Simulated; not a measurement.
Results of a calculation; reference values are marked as such.
Mean orbital radii <r> (bohr) of the hassium ion Hs2+, [Rn] 5f14 6d5 7s1, at several levels of relativity; Dirac values are averaged over j with weights 2j + 1. Spin-unpolarised spherical Kohn-Sham, PBE, point nucleus unless stated (finite: rms radius 5.9666 fm), a radial shooting solver on a logarithmic mesh with Libxc functionals. A level marked "c x" has the speed of light scaled by that factor and shares open shells by 2j + 1; other Dirac levels either fill j = l - 1/2 first or share by 2j + 1.

4s: non-rel. 0.2970; scalar-rel. 0.2441; scalar-rel., finite nucleus 0.2449; Dirac, c x 2 0.2856; change of magnitude, last against first (%) -3.85
4p: non-rel. 0.2941; scalar-rel. 0.2720; scalar-rel., finite nucleus 0.2720; Dirac, c x 2 0.2882; change of magnitude, last against first (%) -2.02
4d: non-rel. 0.2857; scalar-rel. 0.2808; scalar-rel., finite nucleus 0.2808; Dirac, c x 2 0.2843; change of magnitude, last against first (%) -0.48
4f: non-rel. 0.2646; scalar-rel. 0.2679; scalar-rel., finite nucleus 0.2679; Dirac, c x 2 0.2653; change of magnitude, last against first (%) +0.27
5s: non-rel. 0.5867; scalar-rel. 0.4860; scalar-rel., finite nucleus 0.4875; Dirac, c x 2 0.5650; change of magnitude, last against first (%) -3.71
5p: non-rel. 0.6025; scalar-rel. 0.5602; scalar-rel., finite nucleus 0.5601; Dirac, c x 2 0.5913; change of magnitude, last against first (%) -1.86
5d: non-rel. 0.6418; scalar-rel. 0.6369; scalar-rel., finite nucleus 0.6368; Dirac, c x 2 0.6404; change of magnitude, last against first (%) -0.23
6s: non-rel. 1.265; scalar-rel. 1.021; scalar-rel., finite nucleus 1.024; Dirac, c x 2 1.213; change of magnitude, last against first (%) -4.10
5f: non-rel. 0.7618; scalar-rel. 0.8007; scalar-rel., finite nucleus 0.8004; Dirac, c x 2 0.7702; change of magnitude, last against first (%) +1.10
6p: non-rel. 1.384; scalar-rel. 1.287; scalar-rel., finite nucleus 1.287; Dirac, c x 2 1.359; change of magnitude, last against first (%) -1.83
6d: non-rel. 1.820; scalar-rel. 1.889; scalar-rel., finite nucleus 1.888; Dirac, c x 2 1.835; change of magnitude, last against first (%) +0.85
7s: non-rel. 3.069; scalar-rel. 2.486; scalar-rel., finite nucleus 2.496; Dirac, c x 2 2.950; change of magnitude, last against first (%) -3.87

Cost: 4 timed runs behind this took 0.19 to 0.31 s of wall time each, on one thread (processor not recorded).
